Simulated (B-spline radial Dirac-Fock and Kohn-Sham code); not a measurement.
**Binding energies of No⁷⁵⁺**

System: nobelium as No⁷⁵⁺ in the configuration 1s2 2s2 2p6 3s2 3p6 3d9; nuclear rms radius 5.8989 fm (A = 259).

Calculated with an atomic code on a B-spline grid, using ΔSCF Dirac-Fock with Breit, self-energy and vacuum polarisation, finite nucleus, configuration average. Correlation and solid-state effects are left out. Energies are counted from the vacuum level.

All terms are in eV, carry their sign (relaxation lowers the binding energy) and add up to the binding energy; ⟨r⟩ is the mean radius of the orbital in the initial state.

```tsv
subshell	−ε (Koopmans)	relaxation	Breit	QED	binding energy	⟨r⟩ (bohr)
K (1s)	155979.9	-61.81	-687.96	-372.86	154857.3	0.012
L1 (2s)	34902.0	-20.76	-92.07	-66.96	34722.3	0.048
L2 (2p1/2)	33973.7	-26.27	-152.07	-9.53	33785.8	0.038
L3 (2p3/2)	27434.4	-19.32	-73.81	-9.98	27331.3	0.050
M1 (3s)	12837.1	-3.23	-21.82	-16.59	12795.5	0.122
M2 (3p1/2)	12430.1	-4.13	-35.23	-3.10	12387.6	0.114
M3 (3p3/2)	10783.0	-2.73	-16.66	-3.24	10760.4	0.133
M4,5 (3d)	10013.1	-3.78	-12.73	0.20	9996.8	0.119
```

For the deepest level, K (1s), the Breit terms make up -0.444 % of the binding energy, QED -0.241 % and orbital relaxation -0.040 %.

Spin-orbit splittings: 2p 6454.6 eV, 3p 1627.2 eV.

Going to the tabulated ground configuration of the next ion removes an electron from M4,5 (3d), computed at 9996.8 eV. NIST lists 9860 ± 100 eV as the ionisation energy of this species (theoretical), -136.81 eV from the computed value. Where a p, d or f shell is open in either ion the computed value averages over both j values and all terms, while the table refers to the lowest levels; that difference holds spin-orbit splitting (largest in heavy or highly charged ions), term energies where several electrons share open shells, and correlation, and it can reach 10 % or more.
